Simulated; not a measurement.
Coulomb parameter of the 5f shell of the einsteinium ion Es+ in the model configuration [Rn] 5f9.5 7s1 7p1.5, as a second difference U = [E(n + 0.5) + E(n - 0.5) - 2 E(n)] / (0.5)^2 with all orbitals relaxed. "Bare": the charge of the atom changes with n. "Screened": the 7p shell takes up the change at fixed total charge, which measures U(5f,5f) + U(7p,7p) - 2 U(5f,7p). Method: Dirac Kohn-Sham, PBEsol, spin-unpolarised, spherical densities, finite nucleus; open shells are shared between the two j in proportion to 2j + 1; Fermi nuclear charge, rms radius 5.85 fm (estimated from 0.836 A^(1/3) + 0.57 fm); computed with a radial shooting solver on a logarithmic mesh with Libxc functionals.

case,configuration,E - E(n) (eV)
start,[Rn] 5f9.5 7s1 7p1.5,0.000
bare +0.5,[Rn] 5f10 7s1 7p1.5,-9.422
bare -0.5,[Rn] 5f9 7s1 7p1.5,12.861
screened +0.5,[Rn] 5f10 7s1 7p1,-6.545
screened -0.5,[Rn] 5f9 7s1 7p2,8.121

U(bare) = 13.756 eV, U(screened by 7p) = 6.307 eV, against the Slater integral F0(5f,5f) = 22.599 eV with frozen orbitals.

Cost: 5 timed runs behind this took 0.24 s of wall time each, on one thread (processor not recorded).
